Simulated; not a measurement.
Fractional charge and spin in the 7s shell of actinium: the spin-up occupation runs from 0 to 1 and the spin-down occupation from 0 to 1; the fullest corner is Ac, [Rn] 6d(up 0.5, down 0.5) 7s(up 1, down 1). Calculated with a radial shooting solver on a logarithmic mesh with Libxc functionals: scalar-relativistic Kohn-Sham, BLYP, spin-polarised, spherical densities, point nucleus. Energy (eV) above the fullest corner. The planes named below are the two flat planes that join the four corners, with an edge along up + down = one added electron.

\begin{tabular}{lrrrrr}
down \ up & 0 & 0.25 & 0.5 & 0.75 & 1 \\ \hline
0 & 17.438 & 14.100 & 11.093 & 8.409 & 6.045 \\
0.25 & 14.100 & 11.120 & 8.464 & 6.124 & 4.096 \\
0.5 & 11.093 & 8.464 & 6.151 & 4.147 & 2.445 \\
0.75 & 8.409 & 6.124 & 4.147 & 2.469 & 1.082 \\
1 & 6.045 & 4.096 & 2.445 & 1.082 & 0.000 \\
\end{tabular}

Corners above the fullest one (they belong to Ac+ and the next ion): (up 1, down 0) 6.045 eV, (up 0, down 1) 6.045 eV, (up 0, down 0) 17.438 eV. With half an added electron in each spin the energy lies 0.106 eV from the planes, and with half an added electron in spin up alone -0.649 eV. The planes are only a guide here: the flat-plane condition holds for ground states with one frontier orbital, while this shell lies below other occupied shells, so the corners above the fullest one are inner-hole states and not the ground states of those ions.

Cost: 15 timed runs behind this took 0.37 to 0.42 s of wall time each (median 0.39 s), on one thread (processor not recorded).
